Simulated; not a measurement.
Results of a calculation; reference values are marked as such.
All-electron atom: neutral beryllium in [He] 2s2 (the NIST ground configuration).

Level of theory: Dirac Kohn-Sham, BLYP, spin-unpolarised, spherical densities, finite nucleus; Fermi nuclear charge, rms radius 2.519 fm (a radial shooting solver on a logarithmic mesh with Libxc functionals).

Energy parts (eV):
total: -399.040
kinetic: 397.528
electron-nucleus: -917.059
Hartree: 195.430
exchange-correlation: -74.939

Orbitals (lengths in bohr, moments of r in powers of bohr; <r^-3> diverges for s and p1/2):
orbital,occ.,eigenvalue (eV),<r>,<1/r>,<r^-3>,small-component weight
1s1/2,2,-106.5834,0.4209,3.664,-,1.79e-04
2s1/2,2,-5.4681,2.605,0.5487,-,1.54e-05
2p1/2,0,-1.9287,3.255,0.4196,-,9.67e-06
2p3/2,0,-1.9278,3.256,0.4195,0.2845,9.67e-06

The highest occupied level is 2s1/2 at -5.468 eV. For comparison, the ionisation energy in NIST's Atomic Spectra Database is 9.323 eV (measured). In exact Kohn-Sham theory the highest level is minus the ionisation energy, but local and semilocal functionals leave it too shallow, through self-interaction and a potential that decays too fast; potentials with the right tail come closer. The density falls to 0.001 e/bohr^3 at r = 4.13 bohr.

Cost: the calculation behind this took 0.07 s (wall time) on one thread (processor not recorded).
